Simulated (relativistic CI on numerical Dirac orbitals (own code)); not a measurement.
Lr48+: q coefficients and field-shift factors

Method of calculation: Dirac-Coulomb-Breit CI, KLI orbitals optimised for each configuration, derivatives by finite differences, unscaled Slater integrals, QED left out (own radial code, finite nucleus).

Configurations in the expansion (outside the closed core [Ar] 3d10 4p6 4d10): 4s2 4f9, 4s 4f10, 4f11, 4f10 5s, 4f9 5s2. Levels of other configurations are missing.

With x = (α/α₀)² − 1 an excitation energy changes as ω = ω₀ + qx; K = 2q/ω₀ is the relative enhancement. Terms are leading LS components, so labels can repeat. The field-shift factor is F = δν/δ⟨r²⟩ for the transition from the lowest level.

Lowest level 4s2 4f9 4I°_15/2.

```csv
Level,ω₀ (cm⁻¹),q (cm⁻¹),K,F (GHz/fm²)
4s2 4f9 4F°_9/2,39448,1565,0.0794,1.66
4s2 4f9 4G°_11/2,53339,8137,0.305,3.43
4s2 4f9 2P°_3/2,70995,1107,0.0312,2.77
4s2 4f9 2D°_5/2,119888,13950,0.233,7.04
4s2 4f9 2F°_7/2,137501,35090,0.51,11.3
4s2 4f9 6H°_13/2,174442,189200,2.17,39.3
4s2 4f9 6H°_15/2,186213,173200,1.86,37.2
4s2 4f9 6F°_11/2,201570,192500,1.91,40.9
4s2 4f9 4F°_7/2,208745,188300,1.8,40.3
4s2 4f9 6F°_9/2,211497,192700,1.82,41.2
4s2 4f9 4K°_17/2,219032,172300,1.57,38.7
4s2 4f9 4M°_21/2,223914,170000,1.52,39
4s2 4f9 4L°_19/2,227104,171000,1.51,39.1
4s2 4f9 4D°_1/2,229169,188600,1.65,41.2
4s2 4f9 4D°_5/2,234783,192300,1.64,42.1
4s2 4f9 4H°_13/2,252272,181500,1.44,41.5
4s2 4f9 2I°_11/2,258341,180500,1.4,41.4
4s2 4f9 2H°_9/2,261185,182300,1.4,41.7
4s2 4f9 4G°_5/2,265714,200100,1.51,44.7
4s2 4f9 2K°_15/2,272212,176800,1.3,41.7
4s2 4f9 4P°_3/2,272973,187500,1.37,42.9
4s2 4f9 2H°_9/2,281820,181700,1.29,42.6
4s2 4f9 2F°_7/2,282475,189200,1.34,43.7
```

At this charge energies of transitions that change n are usually good to better than 1 %, and those within a shell (Δn = 0) to a few per cent.
